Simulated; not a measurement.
Reactions of C3H6F2Si, SMILES `C[SiH2]C(F)=CF`.

Calculated with an electronic-structure code (gas phase, PBE0-D4/def2-TZVP geometries, no zero-point term in ΔE). CCSD(T)/CBS adds triple-zeta CCSD(T) − MP2 to the extrapolated MP2 energy (def2 sets, frozen cores). This one scheme is used for every species. Double bonds are as drawn, so ΔE can hold a change between cis and trans. DFT in def2-TZVPP. One conformer a species, not always the lowest.

| reaction | r2SCAN-D4 (eV) | B2PLYP (eV) | ωB97M-V (eV) | MP2/CBS(def2) (eV) | CCSD(T)/CBS(def2) (eV) |
| --- | --- | --- | --- | --- | --- |
| `C[SiH2]/C(F)=C\F` + `N[SiH](O)O` → `C[SiH2]N[SiH](O)O` + `F/C=C/F` | -0.54 | -0.57 | -0.56 | -0.59 | -0.58 |
| `C[SiH2]/C(F)=C\F` + `CN[SiH3]` → `C[SiH2]N(C)[SiH3]` + `F/C=C/F` | -0.52 | -0.54 | -0.55 | -0.62 | -0.59 |
| `C[SiH2]/C(F)=C\F` → `F/C=C(\[SiH3])CF` | 0.25 | 0.22 | 0.24 | 0.19 | 0.20 |
| `C[SiH2]/C(F)=C\F` → `C/C(F)=C\F` + `[SiH2]` | 2.82 | 2.56 | 2.58 | 2.83 | 2.62 |

Largest T1 diagnostic: 0.014, for `[SiH2]`.

Wall times of runs on species here: PBE0-D4/def2-TZVP vibrational analysis (6 runs), 0.9 s to 2.8 min each. They ran on 2 to 4 threads of AMD EPYC 7R13 or Intel Xeon Platinum 8488C (where recorded), plus one NVIDIA H100 GPU for one of the runs. Some shared hosts and GPUs; development build.
